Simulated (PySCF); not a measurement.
[Tl(ox)]+ at several levels of theory

Computed with PySCF 2.14.0 (density fitting, no spin-orbit coupling) at the geometry relaxed with PBE0:

```xyz
7
[Tl(ox)]+ (singlet)
Tl    0.0000    0.0000   -0.6661
O     2.0255    0.0000    1.2357
O    -2.0255    0.0000    1.2357
C     2.8994    0.0000    2.0156
C    -2.8994    0.0000    2.0156
O     3.7547    0.0000    2.7806
O    -3.7547    0.0000    2.7806
```

```json
{"level": "PBE0", "basis": "Tl def2-SVP with ECP60, O def2-SVP, C def2-SVP", "state": "singlet", "HOMO (eV)": "-14.67", "gap (eV)": "8.20", "charge on Tl1 (e)": "0.86", "dipole about the centre of mass (D)": "0.86", "largest force component (eV/Å)": "0.02"}
{"level": "CAM-B3LYP", "basis": "the same", "state": "singlet", "HOMO (eV)": "-16.05", "gap (eV)": "10.37", "charge on Tl1 (e)": "0.85", "dipole about the centre of mass (D)": "0.78", "largest force component (eV/Å)": "0.14"}
{"level": "M06-L", "basis": "the same", "state": "singlet", "HOMO (eV)": "-13.44", "gap (eV)": "6.73", "charge on Tl1 (e)": "0.88", "dipole about the centre of mass (D)": "0.99", "largest force component (eV/Å)": "0.33"}
```

Charges are Mulliken's, which hang on the basis. The relaxation used the grid (50, 194), these runs (75, 302) or, all-electron (x2c bases, spin-free X2C Hamiltonian), (99, 590).

Problem. What does PBE0 with Tl def2-TZVP with ECP60, O def2-TZVP, C def2-TZVP give here?

Solution. state singlet, HOMO (eV) -14.72, gap (eV) 8.18, charge on Tl1 (e) 0.92, dipole about the centre of mass (D) 0.95, largest force component (eV/Å) 0.27. Time: 17 s on 2 threads of Arm Neoverse V1, on a shared host, from free ions and atoms.

In the first row's basis the gap widens with exact exchange: 6.7 eV for M06-L (none); 8.2 eV for PBE0 (a fixed share); 10.4 eV for CAM-B3LYP (rising or full at long range).

On relaxing from the template, bonds within or between ligands changed, so the formula names the start rather than the bonding at the end.
